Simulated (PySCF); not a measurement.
- GIAO PBE0/pcSseg-1 shieldings
- PBE0-D3(BJ)/def2-SVP geometry
- code: PySCF 2.14.0 with density-fitted response routines
- no solvent, rapidly exchanging positions averaged, non-relativistic, one computed conformer

Chemical shifts δ = σref − σ; TMS for ¹H (σ = 31.27 ppm) and ¹³C (σ = 184.41 ppm), all at this level. Shifts are as computed. Against solution values, carbons near 30 ppm lie about +2 ppm off and those near 130 ppm about +5 ppm. Of 1211 compounds with measured shifts, 218 miss one by over three times the rms of a fit or turn the order of signals round; such compounds aren't used in these exercises. OH and NH positions are gas-phase values without hydrogen bonding to other molecules.

(1) Order these molecules by the shift of their most shielded carbon, lowest δ first.
A. CC(=O)C(F)(F)F
B. CCOC(F)F
C. [SiH3][SiH2]Nc1ccccc1

(2) Order these molecules by the shift of their most deshielded carbon, lowest δ first.
A. CC(=O)C(F)(F)F
B. [SiH3]N([SiH3])c1ccccc1
C. CCOC(F)F

(3) How many ¹³C and ¹H signals does each give (equivalence by symmetry and fast rotation, but not about amide C–N or C=N bonds)? `CC(=O)C(F)(F)F`, `[SiH3][SiH2]Nc1ccccc1`, `[SiH3]N([SiH3])c1ccccc1`, `CCOC(F)F`

## Answers

(1) B (16.2 ppm, methyl carbon), A (25.0 ppm, methyl carbon α to a carbonyl), C (118.8 ppm, aromatic CH).

(2) C (121.6 ppm, sp3 CH bonded to 2 F and O), B (154.7 ppm, aromatic carbon bearing nitrogen), A (195.7 ppm, ketone carbonyl carbon).

(3) CC(=O)C(F)(F)F: 3 C, 1 H; [SiH3][SiH2]Nc1ccccc1: 4 C, 6 H; [SiH3]N([SiH3])c1ccccc1: 4 C, 4 H; CCOC(F)F: 3 C, 3 H.

Timing: 4 timed runs behind this (PBE0/pcSseg-1 NMR shielding; inputs of 10 to 20 atoms) took 9.9 to 67 s of wall time each, on one thread (processor not recorded).
